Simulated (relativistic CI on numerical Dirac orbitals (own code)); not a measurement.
# Level scheme of Cf LXXXVII

Computed by Dirac-Coulomb-Breit CI, KLI orbitals optimised for each configuration, model QED (radiative potential, 1s self-energy scaled to tabulated hydrogen-like ionisation energies), unscaled Slater integrals (own radial code, finite nucleus).

CI space (outside the closed core [Ne]): 3s², 3s3p, 3p², 3s3d, 3d², 3p3d, 3p4s, 3s4s, 3d4s, 3s4p, 3s4d, 3s4f, 3s5s, 3s5p, 4s², 3s5d. Levels of other configurations are missing.

| No. | Configuration | Term | J | E (eV) | % | Next component (%) | Landé g |
| --- | --- | --- | --- | --- | --- | --- | --- |
| 1 | 3s² | ¹S | 0 | 0.00 | 99 |  |  |
| 2 | 3s3p | ³P° | 0 | 226.03 | 100 |  |  |
| 3 | 3s3p | ³P° | 1 | 250.24 | 69 | 31 ¹P° | 1.307 |
| 4 | 3p² | ³P | 0 | 533.98 | 67 | 32 ¹S |  |
| 5 | 3s3p | ³P° | 2 | 1701.57 | 100 |  | 1.472 |
| 6 | 3s3p | ¹P° | 1 | 1755.15 | 69 | 31 ³P° | 1.132 |
| 7 | 3p² | ¹D | 2 | 1976.17 | 44 | 22 ³P | 1.109 |
| 8 | 3p² | ³P | 1 | 1987.26 | 99 | 1 3s3d ³D | 1.469 |
| 9 | 3s3d | ³D | 1 | 2006.17 | 99 | 1 3p² ³P | 0.483 |
| 10 | 3s3d | ³D | 2 | 2036.94 | 48 | 21 3p² ¹D | 1.110 |
| 11 | 3p3d | ³F° | 2 | 2246.66 | 75 | 20 ¹D° | 0.736 |
| 12 | 3p3d | ³D° | 1 | 2301.41 | 51 | 32 ¹P° | 0.807 |
| 13 | 3s3d | ³D | 3 | 2307.67 | 100 |  | 1.307 |
| 14 | 3s3d | ¹D | 2 | 2331.78 | 65 | 34 ³D | 1.037 |
| 15 | 3p3d | ³P° | 2 | 2578.61 | 48 | 35 ³D° | 1.265 |
| 16 | 3p3d | ³F° | 3 | 2584.29 | 47 | 31 ¹F° | 1.086 |
| 17 | 3p² | ³P | 2 | 3471.97 | 66 | 34 ¹D | 1.304 |
| 18 | 3p² | ¹S | 0 | 3500.75 | 67 | 32 ³P |  |
| 19 | 3p3d | ³D° | 2 | 3744.32 | 53 | 22 ¹D° | 1.031 |
| 20 | 3p3d | ³F° | 3 | 3757.86 | 52 | 38 ¹F° | 1.051 |
| 21 | 3p3d | ³P° | 1 | 3759.01 | 56 | 38 ³D° | 1.060 |
| 22 | 3p3d | ³P° | 0 | 3759.05 | 100 |  |  |
| 23 | 3p3d | ³F° | 4 | 4029.67 | 100 |  | 1.225 |
| 24 | 3d² | ³F | 2 | 4033.26 | 70 | 26 ¹D | 0.762 |
| 25 | 3p3d | ¹D° | 2 | 4045.98 | 44 | 44 ³P° | 1.199 |
| 26 | 3p3d | ³D° | 3 | 4070.72 | 68 | 31 ¹F° | 1.202 |
| 27 | 3d² | ³P | 0 | 4073.35 | 64 | 36 ¹S |  |
| 28 | 3p3d | ¹P° | 1 | 4089.59 | 62 | 27 ³P° | 1.061 |
| 29 | 3d² | ³F | 3 | 4328.96 | 100 |  | 1.059 |
| 30 | 3d² | ³P | 2 | 4345.57 | 50 | 26 ¹D | 1.147 |
| 31 | 3d² | ¹G | 4 | 4349.41 | 77 | 23 ³F | 1.033 |
| 32 | 3d² | ³P | 1 | 4354.77 | 100 |  | 1.478 |
| 33 | 3d² | ³F | 4 | 4636.80 | 77 | 23 ¹G | 1.168 |
| 34 | 3d² | ¹D | 2 | 4652.58 | 48 | 46 ³P | 1.182 |
| 35 | 3d² | ¹S | 0 | 4691.85 | 64 | 36 ³P |  |
| 36 | 3s4s | ³S | 1 | 6518.38 | 100 |  | 1.973 |
| 37 | 3s4s | ¹S | 0 | 6542.41 | 100 |  |  |
| 38 | 3s4p | ³P° | 0 | 6634.45 | 100 |  |  |
| 39 | 3s4p | ³P° | 1 | 6636.24 | 67 | 33 ¹P° | 1.306 |
| 40 | 3p4s | ³P° | 0 | 6783.92 | 100 |  |  |
| 41 | 3p4s | ³P° | 1 | 6785.43 | 67 | 33 ¹P° | 1.306 |
| 42 | 3s4p | ³P° | 2 | 7233.65 | 100 |  | 1.481 |
| 43 | 3s4p | ¹P° | 1 | 7240.37 | 67 | 33 ³P° | 1.156 |
| 44 | 3s4d | ³D | 1 | 7344.37 | 100 |  | 0.490 |
| 45 | 3s4d | ³D | 2 | 7345.37 | 61 | 39 ¹D | 1.082 |

Energies count from the lowest computed level; ° marks odd parity.

The mean weight of the leading LS term, summed over parents, in these 45 levels is 75 %, and that of the leading jj configuration (from the same eigenvectors) 98 %, so jj coupling describes them better and the LS labels are nominal.

At this charge energies of transitions that change n are usually good to better than 1 %, and those within a shell (Δn = 0) to a few per cent.

LS names give the leading component of a level, which can be under half, so a name can repeat, a term be missing and a line seem to break the LS rules.

The run behind this took 0.94 s (wall time) on one thread (processor not recorded).
